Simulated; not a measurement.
Ionisation ladder of zinc, from Zn I to Zn XXII. Each ion is in the ground configuration listed by NIST, and IE = E(next ion) - E(this ion). Calculated with a radial shooting solver on a logarithmic mesh with Libxc functionals: scalar-relativistic Kohn-Sham, LDA (Slater exchange, VWN5 correlation), spin-polarised, spherical densities, finite nucleus; open shells are filled with parallel spins first; Fermi nuclear charge, rms radius 3.9283 fm.

| species | configuration | E (hartree) | IE, Delta-SCF (eV) | -e(HOMO) (eV) | HOMO | IE, NIST (eV) | kind | error (eV) |
|---|---|---|---|---|---|---|---|---|
| Zn I | [Ar] 3d10 4s2 | -1793.32383 | 9.913 | 6.219 | 4s | 9.394 | exp. | +0.518 |
| Zn II | [Ar] 3d10 4s1 | -1792.95955 | 19.035 | 14.790 | 4s up | 17.964 | exp. | +1.071 |
| Zn III | [Ar] 3d10 | -1792.26002 | 40.624 | 31.233 | 3d | 39.723 | exp. | +0.900 |
| Zn IV | [Ar] 3d9 | -1790.76713 | 61.219 | 50.494 | 3d down | 59.57 | exp. | +1.646 |
| Zn V | [Ar] 3d8 | -1788.51737 | 84.219 | 72.354 | 3d down | 83 | semi-emp. | +1.619 |
| Zn VI | [Ar] 3d7 | -1785.42238 | 109.32 | 96.449 | 3d down | 108 | semi-emp. | +1.3 |
| Zn VII | [Ar] 3d6 | -1781.40512 | 136.27 | 122.51 | 3d down | 134 | semi-emp. | +2.4 |
| Zn VIII | [Ar] 3d5 | -1776.39727 | 173.67 | 158.38 | 3d up | 174 | semi-emp. | -0.2 |
| Zn IX | [Ar] 3d4 | -1770.01512 | 205.42 | 189.28 | 3d up | 203 | semi-emp. | +2.4 |
| Zn X | [Ar] 3d3 | -1762.46622 | 238.80 | 221.87 | 3d up | 238 | theory | +0.8 |
| Zn XI | [Ar] 3d2 | -1753.69055 | 273.72 | 256.04 | 3d up | 274.4 | semi-emp. | -0.7 |
| Zn XII | [Ar] 3d1 | -1743.63165 | 310.07 | 291.69 | 3d up | 311 | semi-emp. | -0.7 |
| Zn XIII | [Ar] | -1732.23692 | 418.94 | 401.26 | 3p | 418 | semi-emp. | +1.3 |
| Zn XIV | [Ne] 3s2 3p5 | -1716.84127 | 454.70 | 436.84 | 3p down | 453.4 | semi-emp. | +1.3 |
| Zn XV | [Ne] 3s2 3p4 | -1700.13136 | 490.57 | 472.74 | 3p down | 491 | semi-emp. | 0.0 |
| Zn XVI | [Ne] 3s2 3p3 | -1682.10336 | 537.79 | 518.71 | 3p up | 540 | semi-emp. | -2.2 |
| Zn XVII | [Ne] 3s2 3p2 | -1662.34012 | 576.31 | 557.09 | 3p up | 578 | semi-emp. | -1.5 |
| Zn XVIII | [Ne] 3s2 3p1 | -1641.16094 | 614.83 | 595.71 | 3p up | 613 | semi-emp. | +1.5 |
| Zn XIX | [Ne] 3s2 | -1618.56618 | 696.83 | 679.47 | 3s | 698 | semi-emp. | -0.7 |
| Zn XX | [Ne] 3s1 | -1592.95800 | 739.04 | 721.75 | 3s up | 737.37 | semi-emp. | +1.7 |
| Zn XXI | [Ne] | -1565.79877 | 1853.0 | 1797.2 | 2p | 1847 | semi-emp. | +6.2 |
| Zn XXII | [He] 2s2 2p5 | -1497.70356 | 1965.5 | 1909.5 | 2p down | 1961 | semi-emp. | +4.5 |

Reference values: NIST Atomic Spectra Database (exp. = measured, semi-emp. = semi-empirical, theory = theoretical value adopted there). Errors are taken from the NIST values before rounding. The ionisation energy per charge of the ion left behind rises most, in proportion, at Zn XXI ([Ne]), from 36.952 to 88.236 eV. Against the entries that are not theoretical the mean signed error is +1.1 % and the largest +6.0 %. Open shells are spherical and high-spin; term and fine-structure splittings are not resolved.

Cost: 23 timed runs behind this needed 0.05 to 2.8 s of wall time each (median 0.08 s), on one thread (processor not recorded).
